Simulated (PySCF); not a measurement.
At(2+) (astatine, charge +2) across methods

[Xe] 4f14 5d10 6s2 6p3, high-spin 4S determinant. Calculation: PySCF 2.14, in aug-cc-pwCVTZ-DK3 (11s10p8d5f1g, 125 functions); the spin-free X2C one-electron Hamiltonian (Gaussian nucleus).

```csv
method,E (hartree),mean ε 6s α (eV),mean ε 6s β (eV),mean ε 6p α (eV),Σ⟨r²⟩ (bohr²),⟨S²⟩
PBE,-22870.29,-37.914,-35.824,-24.080,54.20,3.751
UHF,-22863.71844,-45.931,-38.697,-28.668,54.53,3.754
PBE0,-22869.93,-40.195,-36.899,-25.435,54.14,3.752
r2SCAN,-22870.13,-38.801,-35.776,-24.584,54.10,3.753
```

Problem. Estimate the same row for LDA.

Solution. E (hartree) = -22856.59; mean ε 6s α (eV) = -38.128; mean ε 6s β (eV) = -36.366; mean ε 6p α (eV) = -24.194; Σ⟨r²⟩ (bohr²) = 54.15; ⟨S²⟩ = 3.751.

Spin-orbit coupling, which splits the p, d and f shells strongly at this Z, is absent. Spin-orbit coupling is strong in this species (close to jj coupling), so the high-spin LS determinant is a model state, not a physical level.
